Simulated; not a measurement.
Reactions of ClF₂HHfS, SMILES `[F][Hf]([F])([SH])[Cl]`.

Computed with an electronic-structure code on PBE0-D4/def2-TZVP structures; ΔE is electronic, products minus reactants. CCSD(T)/CBS is the MP2 limit (def2-TZVPP, def2-QZVPP) plus CCSD(T) − MP2 in def2-TZVPP, frozen cores. This one scheme is used for every species. Elements past krypton have def2 core potentials. For Ga, Hf, I, Se outer-core shells are correlated without core-valence functions, which leaves a few kJ/mol of doubt a bond. Scalar relativity is left out up to krypton. Each species was taken in one conformer, which may not be the lowest.

Problem. Order these by ΔE at CCSD(T)/CBS, lowest first. (Best estimate.)
A. `[F][Hf]([F])([SH])[Cl]` + `[CH3][Ga]([F])[SeH]` → `[CH3][Hf]([F])([F])[Cl]` + `[F][Ga]([SH])[SeH]`
B. `[F][Hf]([F])([SH])[Cl]` + benzene → `[F][Hf]([F])([Cl])[c]1ccccc1` + H₂S
C. `[F][Hf]([F])([SH])[Cl]` + dimethylamine → `C[N](C)[Hf]([F])([SH])[Cl]` + H–F
D. `[F][Hf]([F])([SH])[Cl]` + `FC(F)(F)C1=CC(C(F)(F)F)=[O+][Al-]([F])([Cl])[O]1` → `[F][Hf]([F])([F])[SH]` + `FC(F)(F)C1=CC(C(F)(F)F)=[O+][Al-]([Cl])([Cl])[O]1`
E. `[F][Hf]([F])([SH])[Cl]` + H₂S → `[F][Hf]([F])([SH])[SH]` + HCl
F. `[F][Hf]([F])([SH])[Cl]` + H–F → `[F][Hf]([F])([F])[Cl]` + H₂S
G. `[F][Hf]([F])([SH])[Cl]` + HI → `[F][Hf]([F])([Cl])[I]` + H₂S
H. `[F][Hf]([F])([SH])[Cl]` + `C=C[SiH2]I` → `[F][Hf]([F])([Cl])[I]` + `C=C[SiH2]S`

Solution. F (-81.4 kJ/mol), G (-57.7 kJ/mol), H (-26.4 kJ/mol), D (+4.0 kJ/mol), A (+40.2 kJ/mol), E (+67.7 kJ/mol), C (+85.7 kJ/mol), B (+122.9 kJ/mol).

Largest T1 diagnostic: 0.016, for `[F][Hf]([F])([F])[SH]`.

Wall-clock times of runs on species here (2 to 17 atoms): PBE0-D4/def2-TZVPP single point (20 runs), 0.15 to 6.5 s each on 2 to 11 threads, plus one NVIDIA H100 GPU for 4 of the runs; PBE0-D4/def2-TZVP vibrational analysis (17 runs), 1.2 s to 4.2 min each on 2 to 4 threads, plus one NVIDIA H100 GPU for 6 of the runs. They ran on various AMD EPYC and Arm Neoverse processors (where recorded). Some hosts and some GPUs were shared with other jobs. The program was a development build.
